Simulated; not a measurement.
An input meant for MoS₂²⁻ (charge -2, singlet).

```yaml
crystal:
  periodic: [false, false, false]
  atoms:
    - {symbol: Mo, position_ang: [0.423328, 0.133460, 0.327039]}
    - {symbol: S, position_ang: [-0.134710, -1.780203, 0.929467]}
    - {symbol: S, position_ang: [-0.412329, 1.820920, -0.997498]}
basis:
  gaussian: {orbitals: STO-3G}
total_charge: -2
hamiltonian: {xc: {name: revPBE}}
scf: {omitted_lower_state_checks: [starts]}
relax: {f_tol: 0.0001, max_steps: 2}
```

```sh
$ dft run in.yaml --threads 4 --pin off --events-out ev --progress --plain --max-ram 3916MiB
```

Question: Predict how the program answers.

Answer: The SCF steps converged, but the relaxation ran out of steps. The relaxation is allowed too few steps for its threshold.
```
Functional definition: revPBE
  name "revPBE"
  cite "Zhang & Yang, Phys. Rev. Lett. 80, 890 (1998) doi:10.1103/PhysRevLett.80.890"
  cite "Perdew, Burke & Ernzerhof, Phys. Rev. Lett. 77, 3865 (1996) doi:10.1103/PhysRevLett.77.3865"
  parameter kappa = 1.245
  parameter beta = 0.06672455060314922
  exchange = pbe_x(kappa = kappa, mu = beta*pi^2/3)
  correlation = pbe_c(beta = beta)
these checks for a lower state are left out or cut short: starts
576 factors; integrals over basis functions are off by at most 5.4e-5 eV
mean field evaluation 1: about -128554.8035 eV, gradient 2.0e1 eV
mean field evaluation 2: about -128471.6260 eV, gradient 1.6e2 eV
mean field evaluation 4: about -128556.3471 eV, gradient 4.9e0 eV
mean field evaluation 8: about -128556.4367 eV, gradient 1.7e0 eV
mean field evaluation 16: about -128556.4064 eV, gradient 1.6e-3 eV
mean field evaluation 32: about -128556.4383 eV, gradient 3.5e-6 eV
mean field -128556.43831989 eV, -4724.3619695724 hartree, gradient 2.5e-9 eV, S^2 0.000000; 0 other end points of the search recorded, 0 dependent functions left out
the calculation of the forces begins
reference -128556.43834174 eV, -4724.3619703754 hartree; 38, 38 occupied and 7, 7 virtual orbitals, 576 factors
relax step   1: F+E_penalty+E_count = -128556.43831989 eV  Δ(F+E_penalty+E_count) = +0.000e0 eV  max|allowed force component| = 3.397e0 eV/Å  Δτ_max = 0.0000 Å  (132 SCF iters, accepted)
these checks for a lower state are left out or cut short: starts, cluster_reference, orbital_swaps, neighbouring_geometries, increment
576 factors; integrals over basis functions are off by at most 5.6e-5 eV
mean field -128556.70636700 eV, -4724.3718201218 hartree, gradient 4.5e-6 eV, S^2 0.000000; 0 other end points of the search recorded, 0 dependent functions left out
the calculation of the forces begins
reference -128556.70638913 eV, -4724.3718209353 hartree; 38, 38 occupied and 7, 7 virtual orbitals, 576 factors
relax step   2: F+E_penalty+E_count = -128556.70636700 eV  Δ(F+E_penalty+E_count) = -2.680e-1 eV  max|allowed force component| = 2.066e0 eV/Å  Δτ_max = 0.1759 Å  (53 SCF iters, accepted)
Error: geometry relaxation did not converge after 2 steps: max|allowed force component| = 2.07e0 eV/Å (threshold 1.0e-4). Raise `relax.max_steps` over both its present limit and 2, loosen `relax.f_tol`, or start from a geometry closer to equilibrium. Where this run's directory can be resumed (`checkpoint.write`), a resume goes on for up to `relax.max_steps` more
```

The run behind this (3 atoms in its input) lasted 1.6 s of wall time on 4 threads of AMD EPYC 9B14. The host was shared, and the program was a development build.
